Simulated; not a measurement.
C₁₀H₁₄F₂MnO₄, that is cis-[MnF2(acac)2]- with one electron fewer. Charge 0, multiplicity 4. Geometry PBE-D4/def2-SVP, that of the charge -1 quintet; atoms count from 1.

```
atom   x (Å)   y (Å)   z (Å)
 Mn1   1.172  -0.921  -0.611
  F2   2.771  -0.287  -0.110
  F3   1.833  -2.279  -1.562
  O4   0.310   0.553   0.471
  C5   0.600   1.795   0.387
  C6   0.334   2.589   1.656
  C7   1.132   2.450  -0.740
  C8   1.377   1.801  -1.988
  C9   2.011   2.618  -3.112
 O10   1.121   0.595  -2.244
 H11   0.472   3.681   1.527
 H12  -0.697   2.384   2.010
 H13   1.020   2.226   2.451
 H14   1.361   3.523  -0.653
 H15   2.009   3.710  -2.922
 H16   1.488   2.401  -4.065
 H17   3.062   2.283  -3.240
 O18   0.753  -2.079   1.245
 C19  -0.409  -2.239   1.702
 C20  -0.510  -2.609   3.181
 C21  -1.621  -2.095   0.962
 C22  -1.678  -1.727  -0.398
 C23  -3.034  -1.666  -1.088
 O24  -0.693  -1.423  -1.148
 H25  -0.226  -1.720   3.785
 H26  -1.522  -2.939   3.488
 H27   0.229  -3.402   3.412
 H28  -2.570  -2.307   1.475
 H29  -3.871  -1.975  -0.433
 H30  -3.014  -2.311  -1.991
 H31  -3.209  -0.630  -1.445
```

Single mean-field runs in def2-TZVP are fitted with def2-universal-jkfit. The charge 0 quartet is spin-contaminated (final ⟨S²⟩ up to 4.17, 3.75 for a pure state).

(1) Estimate the Mulliken populations of the heavy atoms from the PBE0/def2-TZVP orbitals of the program.

(2) Where does the spin sit?

(3) And the Mayer bond orders between heavy atoms (over 0.3)?

Results:

(1) 
```csv
atom,charge (e),spin (α − β),d electrons
Mn1,0.90,3.59,5.08
F2,-0.42,0.02,–
F3,-0.41,0.03,–
O4,-0.35,-0.12,–
C5,0.41,0.01,–
C6,-0.40,-0.02,–
C7,-0.40,-0.06,–
C8,0.39,0.04,–
C9,-0.39,-0.03,–
O10,-0.32,-0.18,–
O18,-0.32,-0.17,–
C19,0.40,0.02,–
C20,-0.39,-0.03,–
C21,-0.44,-0.02,–
C22,0.39,0.01,–
C23,-0.39,-0.02,–
O24,-0.32,-0.09,–
```
Mulliken values depend strongly on the basis.

(2) Summed by element: Mn 3.59, F 0.05, O -0.57, C -0.08, H 0.00, of 3 unpaired in all. Largest on single atoms: Mn1 3.59, O10 -0.18, O18 -0.17.

(3) Mn1–F2 0.88 (1.79 Å); Mn1–F3 0.92 (1.78 Å); Mn1–O4 0.55 (2.02 Å); Mn1–O10 0.46 (2.23 Å); Mn1–O18 0.46 (2.23 Å); Mn1–O24 0.58 (2.00 Å); O4–C5 1.40 (1.28 Å); C5–C6 0.96 (1.52 Å); C5–C7 1.40 (1.41 Å); C7–C8 1.32 (1.43 Å); C8–C9 0.96 (1.53 Å); C8–O10 1.46 (1.26 Å); O18–C19 1.48 (1.26 Å); C19–C20 0.96 (1.53 Å); C19–C21 1.32 (1.43 Å); C21–C22 1.39 (1.41 Å); C22–C23 0.96 (1.52 Å); C22–O24 1.40 (1.28 Å).
